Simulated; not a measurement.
Reactions of `[NH]=[Nb]([F])([F])[F]`.

Program: an electronic-structure code. Geometries: PBE0-D4/def2-TZVP. ΔE: electronic, gas phase. CBS: MP2 limit from def2 TZ/QZ plus the TZ coupled-cluster correction, frozen cores. This one scheme is used for every species. DFT in def2-TZVPP. Elements past krypton have def2 core potentials. For Br, Nb outer-core shells are correlated without core-valence functions, which leaves a few kJ/mol of doubt a bond. Scalar relativity is left out up to krypton. One conformer a species, not always the lowest.

| reaction | CCSD(T)/CBS(def2) (kJ/mol) |
| --- | --- |
| `[NH]=[Nb]([F])([F])[F]` + CH₄ → `[CH3][Nb](=[NH])([F])[F]` + H–F | 170 |
| `[NH]=[Nb]([F])([F])[F]` + NH₃ → `[NH]=[Nb]([NH2])([F])[F]` + H–F | ? |
| `[NH]=[Nb]([F])([F])[F]` + `N[Si]Br` → `[NH]=[Nb]([NH2])([F])[F]` + `F[Si]Br` | 12 |
| `[NH]=[Nb]([F])([F])[F]` + `C[SiH2]C(C)S` → `[CH3][Nb](=[NH])([F])[F]` + `C[SiH2]C(F)S` | 219 |

**Question.** Fill in the missing values. (Estimate.)

**Answer.** Computed: `[NH]=[Nb]([F])([F])[F]` + NH₃ → `[NH]=[Nb]([NH2])([F])[F]` + H–F: +64.1 kJ/mol.

Largest T1 diagnostic: 0.021, for `[NH]=[Nb]([F])([F])[F]`.

Wall times of runs on species here: PBE0-D4/def2-TZVP vibrational analysis (8 runs), 1.2 s to 3.7 min each. They ran on 2 to 4 threads of various AMD EPYC, Arm Neoverse and Intel Xeon processors (where recorded). Some shared hosts; development build.
